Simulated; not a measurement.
Spin states of NTi ([N]#[Ti]). Each multiplicity (2, 4) was relaxed separately from this start (or a copy with other small noise):

```xyz
2

Ti     0.0425    -0.0455    -0.8669
N     -0.0425     0.0455     0.8669
```

Charge 0. Energies are electronic, without zero-point terms. Only these multiplicities were tried. The multiplicity alone is fixed; the spatial state is the one that the search reached.

Problem. Which multiplicity is lowest with PBE0/def2-TZVP (unrestricted), and by how much?

Solution. Doublet < quartet. The doublet lies lowest; the quartet follows 29.8 kcal/mol above it.

| state | ΔE (kcal/mol) | <S²> | point group | bonding | Hessian |
|---|---|---|---|---|---|
| doublet | 0.0 | 0.76 | C∞v | same bonds | minimum |
| quartet | 29.8 | 3.76 | C∞v | same bonds | minimum |

- doublet: Bonds (Å): Ti1–N2 1.543.
- quartet: Bond lengths (Å): Ti1–N2 1.646.
